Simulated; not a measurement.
CH7ClGeSi, SMILES `C[SiH](Cl)[GeH3]`. The species carries charge 0 and has multiplicity 1.

Cartesian coordinates in Å:
```
C 0.248 1.275 1.185
Si 0.130 0.606 -0.549
Cl -1.477 1.498 -1.503
Ge -0.211 -1.747 -0.602
H -0.650 1.035 1.757
H 0.369 2.360 1.169
H 1.111 0.838 1.696
H 1.341 0.970 -1.331
H 0.968 -2.474 0.072
H -1.498 -2.112 0.156
H -0.330 -2.249 -2.049
```

(1) List the harmonic frequencies (cm⁻¹, unscaled) at PBE0-D4/def2-TZVP. (Best estimate.)

(2) Is this a minimum?

(3) Give the ideal-gas thermochemistry at 298.15 K and 1 bar (rigid rotor, harmonic oscillator; point group C1, symmetry number 1).

(4) Rotational constants (cm⁻¹)?

Answers

(1) The calculation gave: 84, 104, 143, 166, 199, 339, 446, 457, 528, 661, 723, 743, 779, 831, 880, 882, 896, 1275, 1441, 1447, 2137, 2150, 2159, 2215, 3050, 3136, 3146.

(2) Yes, all 27 modes are real.

(3) Zero-point energy 185.5 kJ/mol; H(298) − E = 208.8 kJ/mol; entropy 373.7 J/(mol·K), of which translation 171.8, rotation 119.2, vibration 82.6; G(298) − E = 97.4 kJ/mol. Modes under 100 cm⁻¹ are hindered rotations or soft bends, so the harmonic entropy is rough.

(4) 0.1231, 0.04496, 0.03541.

Wall-clock times of runs on this molecule (11 atoms): PBE0-D4/def2-TZVP relaxation, 24 s; PBE0-D4/def2-TZVP vibrational analysis, 2.2 min. They ran on 4 threads of Arm Neoverse V2. The hosts were shared, and the program was a development build.
